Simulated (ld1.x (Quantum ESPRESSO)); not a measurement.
# Building the PAW potential for rhodium (PBE, scalar-relativistic).

ld1.x (Quantum ESPRESSO) 7.5 was run on this input:

```
&input
   title='Rh', zed=45., rel=1, dft='PBE', iswitch=3,
   config='[Kr] 4d7.5 4f-2 5s0 5p0',
   nld=4, rlderiv=1.80, eminld=-9.0, emaxld=5.0, deld=0.04
 /
 &inputp
   pseudotype=3, lpaw=.true., tm=.true., lloc=-1, rcloc=1.05,
   nlcc=.true.,
   which_augfun='PSQ', rmatch_augfun_nc=.true.,
   file_pseudopw='Rh.UPF', file_wfcaegen='ae.wfc', file_wfcncgen='nc.wfc', file_beta='beta', file_chi='chi', file_wfcusgen='us.wfc'
 /
7
4S  1  0   2.00   0.00  1.30  1.40  0.0
5S  2  0   0.00   0.00  1.30  1.40  0.0
4P  2  1   6.00   0.00  1.50  1.65  0.0
5P  3  1   0.00   0.00  1.50  1.65  0.0
4D  3  2   7.50   0.00  1.45  1.65  0.0
4D  3  2   0.00  -1.10  1.45  1.65  0.0
4F  4  3  -2.00   0.30  0.95  1.20  0.0
 &test
   configts(1)='4s2 4p6 4d7.5 5s0 5p0'
 /
```

Command:

```bash
ld1.x < Rh.in > Rh.out
```

The program printed (shortened: banner, matrices, multipoles, cross overlaps and the repeated all-electron block are left out):

```
Program LD1 v.7.5

     !!!!!!!!!!!!!!!!!!! WARNING !!!!!!!!!!!!!!!!!!!!!!!
     Message from routine ld1_readin:
     US requires at least two energies per channel 4F
     !!!!!!!!!!!!!!!!!!!!!!!!!!!!!!!!!!!!!!!!!!!!!!!!!!!
     --------------------------- All-electron run ----------------------------

     Rh
     scalar relativistic calculation

     atomic number is 45.00
     dft =PBE   lsd =0 sic =0 latt =0  beta=0.20 tr2=1.0E-14
     Exchange-correlation= PBE
                           (   1   4   3   4   0   0   0)
     mesh =1233 r(mesh) =  98.82371 a.u. xmin = -7.00 dx = 0.01250
     1 Ry =  13.60569312 eV, c = 137.03599908

     n l     nl                  e(Ry)          e(Ha)          e(eV)
     1 0     1S 1( 2.00)     -1694.3676      -847.1838    -23053.0457
     2 0     2S 1( 2.00)      -246.5248      -123.2624     -3354.1401
     2 1     2P 1( 6.00)      -221.0390      -110.5195     -3007.3883
     3 0     3S 1( 2.00)       -44.9032       -22.4516      -610.9393
     3 1     3P 1( 6.00)       -36.5245       -18.2623      -496.9417
     4 0     4S 1( 2.00)        -7.0972        -3.5486       -96.5617
     4 1     4P 1( 6.00)        -4.7368        -2.3684       -64.4472
     3 2     3D 1(10.00)       -23.1291       -11.5646      -314.6878
     4 2     4D 1( 7.50)        -1.4285        -0.7143       -19.4361
     5 0     5S 1( 0.00)        -1.1077        -0.5539       -15.0716
     5 1     5P 1( 0.00)        -0.7211        -0.3605        -9.8105

     final scf error:  9.7E-15 reached in  28 iterations

     Etot =   -9567.083622 Ry,   -4783.541811 Ha, -130166.803846 eV

     Ekin =    9908.349418 Ry,    4954.174709 Ha,  134809.961539 eV
     Encl =  -23048.624962 Ry,  -11524.312481 Ha, -313592.518136 eV
     Eh   =    3849.470358 Ry,    1924.735179 Ha,   52374.712383 eV
     Exc  =    -276.278437 Ry,    -138.139219 Ha,   -3758.959633 eV

     normalization and overlap integrals

     s(1S/1S) =  1.000000  <r> =   0.0326  <r2> =    0.0014  r(max) =   0.0211
     s(2S/2S) =  1.000000  <r> =   0.1419  <r2> =    0.0237  r(max) =   0.1201
     s(2P/2P) =  1.000000  <r> =   0.1237  <r2> =    0.0187  r(max) =   0.0959
     s(3S/3S) =  1.000000  <r> =   0.3906  <r2> =    0.1746  r(max) =   0.3520
     s(3P/3P) =  1.000000  <r> =   0.3905  <r2> =    0.1772  r(max) =   0.3433
     s(4S/4S) =  1.000000  <r> =   0.9796  <r2> =    1.0874  r(max) =   0.8766
     s(4P/4P) =  1.000000  <r> =   1.0791  <r2> =    1.3346  r(max) =   0.9449
     s(3D/3D) =  1.000000  <r> =   0.3704  <r2> =    0.1640  r(max) =   0.2918
     s(4D/4D) =  1.000000  <r> =   1.4908  <r2> =    2.6874  r(max) =   1.1398
     s(5S/5S) =  1.000000  <r> =   2.8056  <r2> =    8.8943  r(max) =   2.4129
     s(5P/5P) =  1.000000  <r> =   3.4839  <r2> =   13.7497  r(max) =   2.9842

     ------------------------ End of All-electron run ------------------------

     --------------------- Generating PAW atomic setup --------------------

      Generating local potential from pseudized AE potential:
      Matching radius rcloc =   1.0500

      Local pseudo, rcloc= 1.044 Estimated cut-off energy=    22.50 Ry

      Computing core charge for nlcc:

       r > 0.64 : true rho core
       r < 0.64 : rho core = a sin(br)/r    a=  36.23  b=   4.22

      Integrated core pseudo-charge :   6.98
      Wfc-us  4S rcutus= 1.410  Estimated cut-off energy=    26.83 Ry
      Wfc-us  5S rcutus= 1.410  Estimated cut-off energy=    52.00 Ry
      Wfc-us  4P rcutus= 1.638  Estimated cut-off energy=    31.54 Ry
      Wfc-us  5P rcutus= 1.638  Estimated cut-off energy=    57.81 Ry
      Wfc-us  4D rcutus= 1.638  Estimated cut-off energy=    42.94 Ry
      Wfc-us  4D rcutus= 1.638  Estimated cut-off energy=    44.15 Ry
      Wfc-us  4F rcutus= 1.213  Estimated cut-off energy=    98.85 Ry

     Required augmentation: PSQ   radius:    1.650000

     Q pseudized with Bessel functions
     Expected ecutrho=     559.1167 due to l1=  3   l2=  3

     Estimated PAW energy = -468.486136 Ryd

     ------------------- End of pseudopotential generation -------------------

     Computing logarithmic derivative in   1.79878
     Computing logarithmic derivative in   1.79878
     Computing the partial wave expansion
     R is outside the sphere for l=    0 j= 0.00
     R is outside the sphere for l=    0 j= 0.00
     R is outside the sphere for l=    1 j= 0.00
     R is outside the sphere for l=    1 j= 0.00
     R is outside the sphere for l=    2 j= 0.00
     R is outside the sphere for l=    2 j= 0.00
     R is outside the sphere for l=    3 j= 0.00

     ---------------------- Testing the pseudopotential ----------------------

     Rh
     scalar relativistic calculation

     atomic number is 45.00   valence charge is 17.00
     dft = SLA  PW   PBX  PBC   lsd =0 sic =0 latt =0  beta=0.20 tr2=1.0E-14
     mesh =1233 r(mesh) =  98.82371 xmin = -7.00 dx = 0.01250

     n l     nl             e AE (Ry)        e PS (Ry)    De AE-PS (Ry)
     1 0     4S   1( 2.00)       -7.09716       -7.09716        0.00000
     2 1     4P   1( 6.00)       -4.73678       -4.73679        0.00000
     3 2     4D   1( 7.50)       -1.42852       -1.42853        0.00001
     2 0     5S   1( 0.00)       -1.10774       -1.10773       -0.00001
     3 1     5P   1( 0.00)       -0.72106       -0.72106       -0.00001

     eps = 4.5E-16  iter =  4

     Etot =   -9567.083622 Ry,   -4783.541811 Ha, -130166.803846 eV
     Etotps =  -468.486154 Ry,    -234.243077 Ha,   -6374.078849 eV

     Ekin =     299.594208 Ry,     149.797104 Ha,    4076.186852 eV
     Encl =    -665.396502 Ry,    -332.698251 Ha,   -9053.180611 eV
     Ehrt =     173.594571 Ry,      86.797285 Ha,    2361.874460 eV
     Ecxc =    -276.278431 Ry,    -138.139216 Ha,   -3758.959549 eV
     (Ecc =     -19.172866 Ry,      -9.586433 Ha,    -260.860136 eV)

     ---------------------- End of pseudopotential test ----------------------
```

The ghost test of this file was not conclusive. Its overlap operator is not positive definite in a basis up to 400 Ry (lowest eigenvalue p -0.07), so the file is unfit for use: the generalised eigenproblem breaks down once the basis is large enough, and its test numbers describe a broken file.

Generation and configuration tests took about 2.2 s on one core of a shared server CPU.

Transferability test of the new file with ld1.x, input:

```
&input
   title='Rh', zed=45., rel=1, dft='PBE', iswitch=2,
   config='[Kr] 4d7.5 4f-2 5s0 5p0'
 /
 &test
   file_pseudo='Rh.UPF', nconf=8,
   configts(1)='4s2 4p6 4d7.5 5s0 5p0',
   configts(2)='4s2 4p6 4d8 5s1 5p0',
   configts(3)='4s2 4p6 4d8 5s0 5p0',
   configts(4)='4s2 4p6 4d7 5s0 5p0',
   configts(5)='4s2 4p6 4d7 5s1 5p1',
   configts(6)='4s1 4p6 4d8 5s1 5p0',
   configts(7)='4s2 4p6 4d9 5s0 5p0',
   configts(8)='4s2 4p6 4d8.5 5s0.5 5p0'
 /
```

```bash
ld1.x < Rh.test.in > Rh.test.out
```

Pseudopotential blocks of its output, shortened (energy terms left out):

```
     ---------------------- Testing the pseudopotential ----------------------

     n l     nl             e AE (Ry)        e PS (Ry)    De AE-PS (Ry)
     1 0     4S   1( 2.00)       -7.09716       -7.09716        0.00000
     2 1     4P   1( 6.00)       -4.73678       -4.73679        0.00000
     3 2     4D   1( 7.50)       -1.42852       -1.42853        0.00001
     2 0     5S   1( 0.00)       -1.10774       -1.10773       -0.00001
     3 1     5P   1( 0.00)       -0.72106       -0.72106       -0.00001

     eps = 4.5E-16  iter =  4

     Etot =   -9567.083622 Ry,   -4783.541811 Ha, -130166.803846 eV
     Etotps =  -468.486154 Ry,    -234.243077 Ha,   -6374.078849 eV

     ---------------------- End of pseudopotential test ----------------------

          ---------------------- Testing the pseudopotential ----------------------

     n l     nl             e AE (Ry)        e PS (Ry)    De AE-PS (Ry)
     1 0     4S   1( 2.00)       -6.06322       -6.06330        0.00008
     2 1     4P   1( 6.00)       -3.70584       -3.70590        0.00007
     3 2     4D   1( 8.00)       -0.43659       -0.43662        0.00003
     2 0     5S   1( 1.00)       -0.31604       -0.31604       -0.00001
     3 1     5P   1( 0.00)       -0.06254       -0.06254       -0.00000

     eps = 1.2E-15  iter = 11

     Etot =   -9568.237171 Ry,   -4784.118586 Ha, -130182.498677 eV
     Etotps =  -469.639832 Ry,    -234.819916 Ha,   -6389.775438 eV
     dEtot_ae =      -1.153549 Ry
     dEtot_ps =      -1.153678 Ry,   Delta E=       0.000129 Ry

     ---------------------- End of pseudopotential test ----------------------

          ---------------------- Testing the pseudopotential ----------------------

     n l     nl             e AE (Ry)        e PS (Ry)    De AE-PS (Ry)
     1 0     4S   1( 2.00)       -6.62848       -6.62872        0.00023
     2 1     4P   1( 6.00)       -4.27358       -4.27375        0.00017
     3 2     4D   1( 8.00)       -0.99835       -0.99840        0.00006
     2 0     5S   1( 0.00)       -0.79233       -0.79231       -0.00002
     3 1     5P   1( 0.00)       -0.45522       -0.45521       -0.00001

     eps = 8.8E-15  iter = 10

     Etot =   -9567.688836 Ry,   -4783.844418 Ha, -130175.038199 eV
     Etotps =  -469.091406 Ry,    -234.545703 Ha,   -6382.313720 eV
     dEtot_ae =      -0.605214 Ry
     dEtot_ps =      -0.605252 Ry,   Delta E=       0.000038 Ry

     ---------------------- End of pseudopotential test ----------------------

          ---------------------- Testing the pseudopotential ----------------------

     n l     nl             e AE (Ry)        e PS (Ry)    De AE-PS (Ry)
     1 0     4S   1( 2.00)       -7.60381       -7.60342       -0.00039
     2 1     4P   1( 6.00)       -5.23634       -5.23607       -0.00028
     3 2     4D   1( 7.00)       -1.89203       -1.89192       -0.00011
     2 0     5S   1( 0.00)       -1.44603       -1.44603        0.00000
     3 1     5P   1( 0.00)       -1.01309       -1.01309       -0.00000

     eps = 5.8E-15  iter =  9

     Etot =   -9566.254826 Ry,   -4783.127413 Ha, -130155.527503 eV
     Etotps =  -467.657330 Ry,    -233.828665 Ha,   -6362.802125 eV
     dEtot_ae =       0.828796 Ry
     dEtot_ps =       0.828824 Ry,   Delta E=      -0.000028 Ry

     ---------------------- End of pseudopotential test ----------------------

          ---------------------- Testing the pseudopotential ----------------------

     n l     nl             e AE (Ry)        e PS (Ry)    De AE-PS (Ry)
     1 0     4S   1( 2.00)       -6.45106       -6.45060       -0.00046
     2 1     4P   1( 6.00)       -4.08260       -4.08228       -0.00032
     3 2     4D   1( 7.00)       -0.75514       -0.75502       -0.00011
     2 0     5S   1( 1.00)       -0.46857       -0.46857       -0.00000
     3 1     5P   1( 1.00)       -0.15402       -0.15402       -0.00000

     eps = 3.3E-15  iter = 10

     Etot =   -9567.750666 Ry,   -4783.875333 Ha, -130175.879442 eV
     Etotps =  -469.153415 Ry,    -234.576707 Ha,   -6383.157388 eV
     dEtot_ae =      -0.667044 Ry
     dEtot_ps =      -0.667260 Ry,   Delta E=       0.000216 Ry

     ---------------------- End of pseudopotential test ----------------------

          ---------------------- Testing the pseudopotential ----------------------

     n l     nl             e AE (Ry)        e PS (Ry)    De AE-PS (Ry)
     1 0     4S   1( 1.00)       -7.06552       -7.06269       -0.00283
     2 1     4P   1( 6.00)       -4.68107       -4.67930       -0.00177
     3 2     4D   1( 8.00)       -1.30576       -1.30501       -0.00075
     2 0     5S   1( 1.00)       -0.90090       -0.90097        0.00007
     3 1     5P   1( 0.00)       -0.52656       -0.52652       -0.00004

     eps = 5.6E-15  iter = 12

     Etot =   -9561.692595 Ry,   -4780.846297 Ha, -130093.455180 eV
     Etotps =  -463.094212 Ry,    -231.547106 Ha,   -6300.717734 eV
     dEtot_ae =       5.391027 Ry
     dEtot_ps =       5.391942 Ry,   Delta E=      -0.000915 Ry

     ---------------------- End of pseudopotential test ----------------------

          ---------------------- Testing the pseudopotential ----------------------

     n l     nl             e AE (Ry)        e PS (Ry)    De AE-PS (Ry)
     1 0     4S   1( 2.00)       -5.83660       -5.83694        0.00035
     2 1     4P   1( 6.00)       -3.48754       -3.48778        0.00024
     3 2     4D   1( 9.00)       -0.26411       -0.26415        0.00004
     2 0     5S   1( 0.00)       -0.24695       -0.24691       -0.00004
     3 1     5P   1( 0.00)       -0.03033       -0.03033        0.00000

     eps = 5.9E-15  iter = 14

     Etot =   -9568.304006 Ry,   -4784.152003 Ha, -130183.408011 eV
     Etotps =  -469.706610 Ry,    -234.853305 Ha,   -6390.683997 eV
     dEtot_ae =      -1.220384 Ry
     dEtot_ps =      -1.220456 Ry,   Delta E=       0.000072 Ry

     ---------------------- End of pseudopotential test ----------------------

          ---------------------- Testing the pseudopotential ----------------------

     n l     nl             e AE (Ry)        e PS (Ry)    De AE-PS (Ry)
     1 0     4S   1( 2.00)       -5.94422       -5.94447        0.00025
     2 1     4P   1( 6.00)       -3.59140       -3.59158        0.00018
     3 2     4D   1( 8.50)       -0.34607       -0.34611        0.00005
     2 0     5S   1( 0.50)       -0.28044       -0.28041       -0.00002
     3 1     5P   1( 0.00)       -0.04637       -0.04637        0.00000

     eps = 5.2E-15  iter = 13

     Etot =   -9568.283528 Ry,   -4784.141764 Ha, -130183.129390 eV
     Etotps =  -469.686156 Ry,    -234.843078 Ha,   -6390.405702 eV
     dEtot_ae =      -1.199905 Ry
     dEtot_ps =      -1.200002 Ry,   Delta E=       0.000096 Ry

     ---------------------- End of pseudopotential test ----------------------
```
